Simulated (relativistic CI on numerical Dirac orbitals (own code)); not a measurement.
Calculated at this level of theory: Dirac-Coulomb-Breit CI, separate exchange-only KLI orbitals for each configuration, model QED, unscaled Slater integrals (own radial code, finite nucleus).

CI space (outside the closed core [Ne]): 3s2.3p6.3d7, 3s2.3p5.3d8, 3s2.3p4.3d9, 3s.3p6.3d8, 3p6.3d9, 3s2.3p6.3d6.4s, 3s.3p5.3d9, 3s2.3p6.3d6.4p, 3s2.3p6.3d6.4d, 3s2.3p4.3d8.4s, 3s2.3p5.3d7.4s, 3s2.3p6.3d6.4f, 3s2.3p6.3d5.4s2, 3s2.3p4.3d8.4p, 3s2.3p6.3d5.4s.4p, 3s2.3p5.3d7.4p, 3s2.3p4.3d8.4d, 3s2.3p6.3d5.4s.4d, 3s2.3p6.3d6.5s, 3s2.3p6.3d5.4p2, 3s2.3p5.3d6.4s2, 3s2.3p5.3d7.4d, 3s.3p5.3d8.4s, 3s2.3p5.3d7.4f, 3s2.3p6.3d6.5p, 3s2.3p6.3d6.5d, 3s.3p6.3d7.4s, 3s2.3p6.3d6.5f, 3s.3p5.3d8.4d, 3s.3p6.3d7.4p, 3s2.3p5.3d7.5s, 3p6.3d8.4s, 3p6.3d8.4p, 3p6.3d7.4s2. Levels of other configurations are missing.

At this charge energies of transitions that change n are usually good to better than 1 %, and those within a shell (Δn = 0) to a few per cent.

Outline of the computed level scheme of Mc XCI. Lowest level of each configuration: 3s2.3p6.3d7 4F_9/2 at 0.00 eV; 3s2.3p5.3d8 4G°_11/2 at 1172.46 eV.

Some strong electric-dipole decays among the lowest 45 levels: 3s2.3p5.3d8 2F°_7/2 → 3s2.3p6.3d7 4F_9/2 (1.6e+13 s⁻¹); 3s2.3p5.3d8 2G°_9/2 → 3s2.3p6.3d7 2H_11/2 (1.3e+13 s⁻¹); 3s2.3p5.3d8 4S°_3/2 → 3s2.3p6.3d7 4P_5/2 (1.3e+13 s⁻¹); 3s2.3p5.3d8 2G°_7/2 → 3s2.3p6.3d7 4F_9/2 (1.3e+13 s⁻¹); 3s2.3p5.3d8 2P°_3/2 → 3s2.3p6.3d7 2D_5/2 (1.2e+13 s⁻¹); 3s2.3p5.3d8 2P°_1/2 → 3s2.3p6.3d7 2P_3/2 (1.0e+13 s⁻¹); 3s2.3p5.3d8 2G°_7/2 → 3s2.3p6.3d7 2H_9/2 (8.7e+12 s⁻¹); 3s2.3p5.3d8 2D°_5/2 → 3s2.3p6.3d7 2D_5/2 (8.2e+12 s⁻¹).

LS names give the leading component of a level, which can be under half, so a name can repeat, a term be missing and a line seem to break the LS rules.

The run behind this took 9.6 s on one thread (processor not recorded).
